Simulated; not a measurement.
Results of a calculation; reference values are marked as such.
Species: Rh42+. Configuration: [He] 2s1 (the NIST ground configuration).

Code: a radial shooting solver on a logarithmic mesh with Libxc functionals. Model: non-relativistic Kohn-Sham, exchange-only PBE, spin-polarised, spherical densities, point nucleus; open shells are filled with parallel spins first (spin-orbit coupling, left out, can overturn this in heavy ions); relativity is left out, which matters for an element this heavy.

Energy parts (Ry):
total: -4464.01095
kinetic: 4464.01095
electron-nucleus: -9019.53143
Hartree: 154.83062
exchange: -63.32109

Orbitals (lengths in bohr, moments of r in powers of bohr; r(90%) holds 90 % of the orbital's charge):
orbital,occ.,eigenvalue (Ry),<r>,r(90%),<r^2>,<r^4>
1s up,1,-1930.713,0.03366,0.0598,0.001514,5.763e-06
1s down,1,-1929.773,0.03366,0.0598,0.001513,5.755e-06
2s up,1,-466.0930,0.1371,0.209,0.02192,0.0007874

The highest occupied level is 2s up at -6341.5 eV. Summed over all electrons, <r^2> = 0.02495 bohr^2, which gives a Langevin (diamagnetic) susceptibility term of -0.0198 x 10^-6 cm^3/mol. The electron density at the nucleus is 6.055e+04 e/bohr^3. Virial ratio -V/T = 2.00000. The density falls to 0.001 e/bohr^3 at r = 0.44 bohr. The spin density at the nucleus is 3413 e/bohr^3 (1s 5, 2s 3407).

Run time: the run behind this took 0.06 s on one thread (processor not recorded).
